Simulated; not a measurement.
System: N2H3, charge 0, doublet.
wB97X-D3(BJ)/def2-SVP geometry:
```
N
H 1 1.0300
N 1 1.4373 2 102.36
H 3 1.0300 1 102.36 2 -176.52
H 1 1.2287 2 98.59 3 55.08
```
Charge 0, spin multiplicity 2.

Hartree-Fock and CCSD(T) correlation energies in hartree. Radicals and triplets start from unrestricted determinants; spin-orbit coupling is neglected. Correlated methods leave the cores frozen. No relativity. The UHF reference of H3N2 (saddle point or complex, doublet) is spin-contaminated (<S^2> up to 0.06 over the pure value in the sets run).

| basis | X | E(HF) | E(corr, CCSD(T)) |
|---|---|---|---|
| cc-pVTZ | 3 | -110.52616 | -0.45364 |
| cc-pVQZ | 4 | -110.53456 | -0.47962 |
| cc-pV5Z | 5 | -110.53675 | withheld |

### Question
Fit E(corr) = E∞ + A/X³ to X = 3 and 4, predict X = 5, and compare with the run.

### Answer
A = (-0.45364 - (-0.47962))/(1/27 - 1/64) = 1.2133; E∞ = -0.47962 - A/64 = -0.49858; at X = 5, E∞ + A/125 = -0.48887. The run gave -0.48845, 0.42 mEh above the prediction. The same form on X = 4 and 5 gives E∞ = -0.49771, 0.86 mEh above the first estimate.
